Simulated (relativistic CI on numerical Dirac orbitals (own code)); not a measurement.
Electric-dipole lines of Pa⁸⁴⁺

These numbers are calculated, not measured: Dirac-Coulomb-Breit CI, separate exchange-only KLI orbitals for each configuration, QED by a radiative potential, unscaled Slater integrals (own radial code, finite nucleus).

CI space (outside the closed core 1s2): 2s2 2p3, 2s 2p4, 2p5, 2s2 2p2 3s, 2s2 2p2 3p, 2p4 3s, 2s2 2p2 3d, 2p4 3p, 2p4 3d, 2s 2p3 3s, 2s 2p3 3p, 2s 2p3 3d, 2s2 2p2 4s, 2s2 2p2 4p, 2s2 2p2 4d, 2s2 2p2 4f, 2s2 2p 3s2, 2s2 2p 3s 3p, 2s2 2p 3s 3d, 2s2 2p2 5s, 2s2 2p 3p2, 2s2 2p2 5p, 2s2 2p2 5d, 2s2 2p2 5f, 2s2 2p2 5g, 2s 2p3 4s, 2s2 2p 3p 3d, 2s 2p3 4p, 2s 2p3 4d, 2s 2p2 3s2, 2s2 2p 3d2, 2s 2p3 4f, 2s 2p2 3s 3p, 2s 2p2 3s 3d, 2s 2p2 3p2, 2s 2p2 3p 3d. Levels of other configurations are missing.

| λ vac (nm) | Lower | Upper | A (s⁻¹) | gf | Branching (%) |
| --- | --- | --- | --- | --- | --- |
| 0.06716 | 2s2 2p3 2D°_5/2 [3] | 2s2 2p2 3d 2F_7/2 [136] | 3.58e+15 | 1.94e+00 | 99.7 |
| 0.06736 | 2s2 2p3 2P°_3/2 [1] | 2s2 2p2 3d 2D_3/2 [49] | 4.12e+15 | 1.12e+00 | 84.1 |
| 0.06738 | 2s2 2p3 2P°_3/2 [1] | 2s2 2p2 3d 2D_5/2 [48] | 4.64e+15 | 1.89e+00 | 95.8 |
| 0.06743 | 2s 2p4 4P_5/2 [5] | 2s 2p3 3d 4D°_5/2 [168] | 4.05e+15 | 1.66e+00 | 95.4 |
| 0.06745 | 2s 2p4 4P_5/2 [5] | 2s 2p3 3d 4F°_7/2 [166] | 3.24e+15 | 1.77e+00 | 92.9 |
| 0.08295 | 2s 2p4 2D_5/2 [10] | 2s 2p3 3d 2F°_7/2 [209] | 3.46e+15 | 2.85e+00 | 97.5 |
| 0.08308 | 2s2 2p3 4S°_3/2 [2] | 2s2 2p2 3d 2D_5/2 [55] | 3.46e+15 | 2.15e+00 | 69.1 |
| 0.08310 | 2s2 2p3 2P°_3/2 [8] | 2s2 2p2 3d 2D_5/2 [151] | 3.95e+15 | 2.46e+00 | 97.5 |
| 0.08316 | 2s2 2p3 2D°_5/2 [3] | 2s2 2p2 3d 2F_7/2 [56] | 4.79e+15 | 3.97e+00 | 99.9 |
| 0.08336 | 2s 2p4 2D_3/2 [12] | 2s 2p3 3d 2D°_5/2 [215] | 5.85e+15 | 3.66e+00 | 93.8 |
| 0.08339 | 2s2 2p3 2P°_3/2 [1] | 2s2 2p2 3d 2D_5/2 [20] | 3.50e+15 | 2.19e+00 | 100.0 |
| 0.08342 | 2s 2p4 4P_5/2 [5] | 2s 2p3 3d 4D°_7/2 [77] | 4.76e+15 | 3.97e+00 | 99.5 |
| 0.08345 | 2s 2p4 4P_5/2 [5] | 2s 2p3 3d 4D°_5/2 [75] | 2.65e+15 | 1.66e+00 | 85.2 |
| 0.08348 | 2s 2p4 2D_5/2 [10] | 2s 2p3 3d 2D°_5/2 [203] | 4.34e+15 | 2.72e+00 | 92.0 |
| 0.08354 | 2s 2p4 4P_3/2 [9] | 2s 2p3 3d 4D°_5/2 [194] | 3.78e+15 | 2.37e+00 | 96.1 |
| 0.08358 | 2s 2p4 2P_3/2 [7] | 2s 2p3 3d 2D°_5/2 [81] | 5.00e+15 | 3.14e+00 | 97.0 |
| 0.08358 | 2s 2p4 2D_5/2 [10] | 2s 2p3 3d 2F°_7/2 [200] | 2.95e+15 | 2.47e+00 | 97.6 |
| 0.24133 | 2s2 2p2 3d 2D_3/2 [19] | 2s2 2p2 4f 2F°_5/2 [86] | 7.36e+14 | 3.85e+00 | 92.3 |
| 0.25098 | 2s2 2p2 3d 2G_9/2 [52] | 2s2 2p2 4f 2H°_11/2 [274] | 7.32e+14 | 8.30e+00 | 99.6 |
| 0.25228 | 2s2 2p2 3d 2D_5/2 [20] | 2s2 2p2 4f 2F°_7/2 [87] | 7.48e+14 | 5.71e+00 | 96.8 |

Terms are leading LS components. Brackets give the number of a level in order of energy, since labels repeat. The list gives strong lines, with weight on those to low levels, without lines whose two gauges differ by over a factor of 2.5, among the lowest 393 of 1461 levels, so that lines to higher ones, which can be the strongest, are missing. Levels whose partners in the same complex of configurations lie outside the list can be far off, and so can their lines. Rates are taken at the computed energies, electric ones in the length gauge.

At this charge energies of transitions that change n are usually good to better than 1 %, and those within a shell (Δn = 0) to a few per cent.

LS names give the leading component of a level, which can be under half, so a name can repeat, a term be missing and a line seem to break the LS rules.

Time and hardware: the calculation behind this took 2 s of wall time on one thread (processor not recorded).
